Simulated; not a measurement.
The mean radii <r> (bohr) of the occupied orbitals of an atom or ion are listed with their occupations. All-electron calculation, Dirac Kohn-Sham, PBE, spin-unpolarised, spherical densities, point nucleus. Program: a radial shooting solver on a logarithmic mesh with Libxc functionals.

| orbital | occ. | <r> |
|---|---|---|
| 1s1/2 | 2 | 0.01455 |
| 2s1/2 | 2 | 0.06039 |
| 2p1/2 | 2 | 0.04919 |
| 2p3/2 | 4 | 0.05887 |
| 3s1/2 | 2 | 0.1557 |
| 3p1/2 | 2 | 0.1465 |
| 3p3/2 | 4 | 0.1632 |
| 3d3/2 | 4 | 0.1410 |
| 3d5/2 | 6 | 0.1460 |
| 4s1/2 | 2 | 0.3170 |
| 4p1/2 | 2 | 0.3128 |
| 4p3/2 | 4 | 0.3382 |
| 4d3/2 | 2 | 0.3258 |
| 4d5/2 | 3 | 0.3328 |

Name the element and its charge. Open shells, if any, are shared by 2j + 1.

Answer. Z = 88, radium, charge +47: Ra47+ in [Kr] 4d5. The 1s radius gives Z: for a bare nucleus <r> = (2 gamma + 1)/(2Z) with gamma = sqrt(1 - (Z/c)^2), 0.01439 bohr for Z = 88, and screening makes it slightly larger (0.01455 here). The occupations add up to 41, and the charge is Z minus that.

The run behind this took 0.13 s of wall time on one thread (processor not recorded).
